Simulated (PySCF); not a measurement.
Cl$_{6}$OSi$_{2}$, charge +1, doublet, geometry from GFN2-xTB (a state made from the parent by changing its charge; the spin is typed, not shown lowest). Base run: DF-M062X/def2-SV(P) (PySCF).

Input for PySCF:
```python
from pyscf import gto, scf, dft

mol = gto.M(
    atom='''
Cl    2.320800    0.135005   -1.774815
Si    1.576741    0.404398    0.066890
Cl    2.429626   -0.815942    1.409064
Cl    1.656960    2.324284    0.637571
O     0.000000    0.000000    0.000000
Si   -1.576741   -0.404398   -0.066890
Cl   -2.252034    0.197391   -1.855717
Cl   -2.483619    0.554955    1.441516
Cl   -1.671733   -2.395693    0.142382
''',
    basis='def2-sv(p)',
    charge=1,
    spin=1,
    verbose=5,
)

mf = dft.UKS(mol)
mf.xc = 'm062x'
mf = mf.density_fit(auxbasis='def2-universal-jkfit')
mf.kernel()
mf.analyze()
```

Each row names what was changed in the base input (with any setting that the change needs).

```tsv
change	ΔE vs base (eV)	<S^2>	SCF cycles	outcome
base	0.00	0.754	13	converged
charge = 1; multiplicity = 6	-	-	50	not converged
charge = 3; multiplicity = 2	-	-	50	not converged
charge = 1; multiplicity = 4	8.12	3.764	13	converged
charge = 1; multiplicity = 6; reference = restricted open-shell	-	-	50	not converged
reference = restricted open-shell	0.03	0.750	12	converged
charge = 2; multiplicity = 3	15.25	2.016	13	converged
charge = 1; multiplicity = 4; reference = restricted open-shell	8.22	3.750	15	converged
charge = 2; multiplicity = 1	16.67	0.000	12	converged
charge = 0; multiplicity = 1	-11.78	0.000	9	converged
```

Open shells are given as the SCF converged; they aren't shown to be the lowest states, and a large step between rows can be another state.

All states are at the same geometry, so the differences are vertical. Another spin state of an ion may lie lower. Anions depend strongly on diffuse functions, and one that lies above the neutral species isn't bound at this level. A row whose <S^2> is well above S(S+1) is a mixture of spin states.
